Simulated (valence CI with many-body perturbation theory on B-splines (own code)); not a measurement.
**Mt XXXIX: calculated level list**

Level of theory: configuration interaction combined with many-body perturbation theory (CI+MBPT): three valence electrons over a frozen Dirac-Fock core [Xe] 4f14, radial functions for each j: 7 s, 7 p, 8 d, 6 f, 4 g, 1 h, with the one-electron correlation potential Σ1 (screened to all orders), the two-electron term Σ2, the three-electron term Σ3, Breit, model QED; selected single and double excitations, second order for the rest, scaled by the run's own slope (own B-spline code, finite nucleus).

The last digits are not significant, and no measured levels were compared; by estimate large intervals hold to a few tenths of a per cent, small ones and those within an open d or f shell to about a per cent. The list stops below the first excitations out of the core.

Levels 1 to 19 of 19, with energies above the lowest level, (5d3/2^3) J=3/2. "Leading %" is the weight of the configuration and term that name the level; weights of strongly mixed levels are sums over their largest components and can fall short. In the jj column 3d3/2^4 stands for four electrons in 3d with j = 3/2.

| No. | Configuration | Term | J | E (eV) | Leading % | g | Second component | Leading jj |
| --- | --- | --- | --- | --- | --- | --- | --- | --- |
| 1 | 5d3 | 2D | 3/2 | 0.00 | 42 | 0.751 | 40 % 5d3 4F | 5d3/2^3 (99 %) |
| 2 | 5d3 | 4F | 5/2 | 31.54 | 79 | 1.063 | 18 % 5d3 2D | 5d3/2^2 5d5/2 (100 %) |
| 3 | 5d3 | 4P | 3/2 | 33.15 | 38 | 1.163 | 34 % 5d3 4F | 5d3/2^2 5d5/2 (99 %) |
| 4 | 5d3 | 4P | 1/2 | 34.88 | 56 | 1.790 | 44 % 5d3 2P | 5d3/2^2 5d5/2 (100 %) |
| 5 | 5d3 | 2H | 9/2 | 34.88 | 49 | 1.030 | 40 % 5d3 2G | 5d3/2^2 5d5/2 (100 %) |
| 6 | 5d3 | 2G | 7/2 | 34.92 | 50 | 1.037 | 27 % 5d3 4F | 5d3/2^2 5d5/2 (99 %) |
| 7 | 5d3 | 2D | 5/2 | 42.14 | 50 | 1.215 | 26 % 5d3 4P | 5d3/2^2 5d5/2 (98 %) |
| 8 | 5d3 | 4F | 7/2 | 65.83 | 71 | 1.140 | 26 % 5d3 2G | 5d3/2 5d5/2^2 (99 %) |
| 9 | 5d3 | 4F | 9/2 | 67.54 | 48 | 1.135 | 40 % 5d3 2H | 5d3/2 5d5/2^2 (99 %) |
| 10 | 5d3 | 4P | 3/2 | 68.68 | 40 | 1.105 | 36 % 5d3 2D | 5d3/2 5d5/2^2 (100 %) |
| 11 | 5d3 | 2P | 1/2 | 69.61 | 56 | 1.539 | 44 % 5d3 4P | 5d3/2 5d5/2^2 (100 %) |
| 12 | 5d3 | 4P | 5/2 | 69.72 | 48 | 1.333 | 30 % 5d3 2D | 5d3/2 5d5/2^2 (99 %) |
| 13 | 5d3 | 2H | 11/2 | 70.48 | 100 | 1.087 |  | 5d3/2 5d5/2^2 (100 %) |
| 14 | 5d3 | 2D | 5/2 | 72.88 | 44 | 1.079 | 43 % 5d3 2F | 5d3/2 5d5/2^2 (99 %) |
| 15 | 5d3 | 2F | 7/2 | 72.88 | 75 | 1.082 | 23 % 5d3 2G | 5d3/2 5d5/2^2 (99 %) |
| 16 | 5d3 | 2D | 3/2 | 79.05 | 84 | 0.858 | 12 % 5d3 2P | 5d3/2 5d5/2^2 (99 %) |
| 17 | 5d3 | 2G | 9/2 | 101.81 | 48 | 1.177 | 41 % 5d3 4F | 5d5/2^3 (99 %) |
| 18 | 5d3 | 2P | 3/2 | 105.58 | 45 | 1.169 | 37 % 5d3 2D | 5d5/2^3 (99 %) |
| 19 | 5d3 | 2D | 5/2 | 108.71 | 58 | 1.179 | 21 % 5d3 2F | 5d5/2^3 (99 %) |

The ionisation energy to 5d2 3F_2 of the next ion comes out as 1354 eV (NIST: 1352 ± 4 eV (theoretical)). All 19 levels together are meant to be complete up to 124.02 eV.

The calculation behind this needed 56 s on one thread of Intel Xeon at 2.3 GHz. The host was shared with other jobs, which can slow a run.
